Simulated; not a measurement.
All-electron atom: the chromium ion Cr4+ in [Ne] 3s1 3p6 3d3 (not the ground configuration).

All-electron calculation, Dirac Kohn-Sham, BLYP, spin-unpolarised, spherical densities, point nucleus; open shells fill j = l - 1/2 first. Program: a radial shooting solver on a logarithmic mesh with Libxc functionals.

Energy parts (eV):
part                      energy
total                 -28418.247
kinetic                28755.467
electron-nucleus      -66631.759
Hartree                10737.015
exchange-correlation   -1278.970

Orbitals (lengths in bohr, moments of r in powers of bohr; <r^-3> diverges for s and p1/2):
orbital  occ.  eigenvalue (eV)  <r^-3>      <r>       <r^4>  small-component weight
1s1/2       2        -5948.213       -  0.06354  0.00007586                7.42e-03
2s1/2       2        -732.1729       -   0.2929     0.01802                1.33e-03
2p1/2       2        -631.8310       -   0.2577     0.01374                1.31e-03
2p3/2       4        -623.1616   355.2   0.2606     0.01426                1.30e-03
3s1/2       1        -133.6867       -   0.8736       1.215                3.00e-04
3p1/2       2        -105.2048       -   0.9094       1.564                2.68e-04
3p3/2       4        -104.0692   46.83   0.9167       1.613                2.65e-04
3d3/2       3         -59.0475   4.600    1.014       3.237                1.91e-04
3d5/2       0         -58.9185   4.542    1.017       3.264                1.90e-04

The highest occupied level is 3d3/2 at -59.048 eV. Summed over all electrons, <r^2> = 11.23 bohr^2, which gives a Langevin (diamagnetic) susceptibility term of -8.89 x 10^-6 cm^3/mol. The density falls to 0.001 e/bohr^3 at r = 2.60 bohr.

The run behind this took 0.08 s (wall time) on one thread (processor not recorded).
